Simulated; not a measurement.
Input:

Input:
```yaml
crystal:
  periodic: [false, false, false]
  atoms:
    - {symbol: Sc, position_ang: [0.90935144, 0.27545181, 0.20996304]}
    - {symbol: Br, position_ang: [-0.45098982, 1.44988822, -1.30179838]}
    - {symbol: Br, position_ang: [-0.09462104, -1.61515931, 1.17582056]}
basis:
  gaussian:
    orbitals: def2-SVPD
total_charge: 1
magnetization: {spin_polarized: false}
correlation: {method: ccsd_t, electrons: outside_noble_gas}
output: {forces: true}
```

Question: Which total energy does the run end on?

Answer: -5904.10897 Eh (CCSD(T)/def2-SVPD). The basis has 116 functions. The run takes around 27 core-seconds (rough).

The spin state was set by rule; other spins were not relaxed.
